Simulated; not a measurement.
Values are calculated unless marked as measured or tabulated.
All-electron atom: Rn II in [Hg] 6p5.

Code: a radial shooting solver on a logarithmic mesh with Libxc functionals. Model: scalar-relativistic Kohn-Sham, LDA (Slater exchange, Perdew-Wang correlation), spin-polarised, spherical densities, finite nucleus; open shells are filled with parallel spins first (spin-orbit coupling, left out, can overturn this in heavy ions); Fermi nuclear charge, rms radius 5.6915 fm.

Energy parts (hartree):
total: -23534.7540
kinetic: 26959.5101
electron-nucleus: -59008.5670
Hartree: 8921.3129
exchange-correlation: -407.0099

Orbitals (lengths in bohr, moments of r in powers of bohr; r(90%) holds 90 % of the orbital's charge):
| orbital | occ. | eigenvalue (hartree) | r(90%) |
|---|---|---|---|
| 1s up | 1 | -3619.304 | 0.0277 |
| 1s down | 1 | -3619.303 | 0.0277 |
| 2s up | 1 | -659.4762 | 0.0986 |
| 2s down | 1 | -659.4758 | 0.0986 |
| 2p up | 3 | -559.7579 | 0.0948 |
| 2p down | 3 | -559.7572 | 0.0948 |
| 3s up | 1 | -161.9945 | 0.240 |
| 3s down | 1 | -161.9940 | 0.240 |
| 3p up | 3 | -133.7845 | 0.248 |
| 3p down | 3 | -133.7839 | 0.248 |
| 3d up | 5 | -106.6392 | 0.233 |
| 3d down | 5 | -106.6386 | 0.233 |
| 4s up | 1 | -38.85108 | 0.511 |
| 4s down | 1 | -38.85019 | 0.511 |
| 4p up | 3 | -29.60784 | 0.552 |
| 4p down | 3 | -29.60689 | 0.552 |
| 4d up | 5 | -19.42816 | 0.592 |
| 4d down | 5 | -19.42711 | 0.592 |
| 4f up | 7 | -8.32478 | 0.639 |
| 4f down | 7 | -8.32366 | 0.639 |
| 5s up | 1 | -7.75708 | 1.09 |
| 5s down | 1 | -7.75471 | 1.09 |
| 5p up | 3 | -5.04652 | 1.25 |
| 5p down | 3 | -5.04383 | 1.25 |
| 5d up | 5 | -2.05220 | 1.59 |
| 5d down | 5 | -2.04703 | 1.59 |
| 6s up | 1 | -1.14997 | 2.64 |
| 6s down | 1 | -1.13165 | 2.63 |
| 6p up | 3 | -0.60294 | 3.42 |
| 6p down | 2 | -0.58331 | 3.45 |

The highest occupied level is 6p down at -15.873 eV. For comparison, the ionisation energy in NIST's Atomic Spectra Database is 19.0 eV (theoretical). In exact Kohn-Sham theory the highest level is minus the ionisation energy, but local and semilocal functionals leave it too shallow, through self-interaction and a potential that decays too fast; potentials with the right tail come closer. Spin moment in Bohr magnetons: 1. The spin density at the nucleus is -5.082 e/bohr^3 (1s -0.491, 2s 0.136, 3s 0.107, 4s -0.022, 5s -0.081, 6s -4.729).

The calculation behind this took 0.31 s on one thread (processor not recorded).
